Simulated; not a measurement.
Ca2+, configuration [He] 2s2 2p4 3s2 3p6 4p2 (not the ground configuration).

Calculated with a radial shooting solver on a logarithmic mesh with Libxc functionals: non-relativistic Kohn-Sham, PBEsol, spin-unpolarised, spherical densities, point nucleus.

Energy parts (eV):
| part | energy |
|---|---|
| total | -17633.748 |
| kinetic | 17615.323 |
| electron-nucleus | -40804.507 |
| Hartree | 6406.231 |
| exchange-correlation | -850.795 |

Orbitals (lengths in bohr, moments of r in powers of bohr; <r^-3> diverges for s and p1/2):
1s: occ. 2; eigenvalue (eV) -4062.530; <1/r> 19.53; <r> 0.07735
2s: occ. 2; eigenvalue (eV) -504.2401; <1/r> 4.155; <r> 0.3548
2p: occ. 4; eigenvalue (eV) -435.7514; <1/r> 4.095; <r> 0.3131; <r^-3> 200.6
3s: occ. 2; eigenvalue (eV) -86.9850; <1/r> 1.360; <r> 1.038
3p: occ. 6; eigenvalue (eV) -67.2393; <1/r> 1.275; <r> 1.074; <r^-3> 27.89
3d: occ. 0; eigenvalue (eV) -36.1918; <1/r> 1.100; <r> 1.141; <r^-3> 3.063
4s: occ. 0; eigenvalue (eV) -21.1786; <1/r> 0.4812; <r> 2.757
4p: occ. 2; eigenvalue (eV) -16.5438; <1/r> 0.4273; <r> 3.074; <r^-3> 3.721

The highest occupied level is 4p at -16.544 eV. The configuration is held as typed, so some empty levels lie below it. Virial ratio -V/T = 2.00105.

Run on one thread of a shared host, so times are rough (Arm Neoverse N1): 0.1 s of CPU time, 0.1 s wall, 13 iterations on 2541 mesh points.
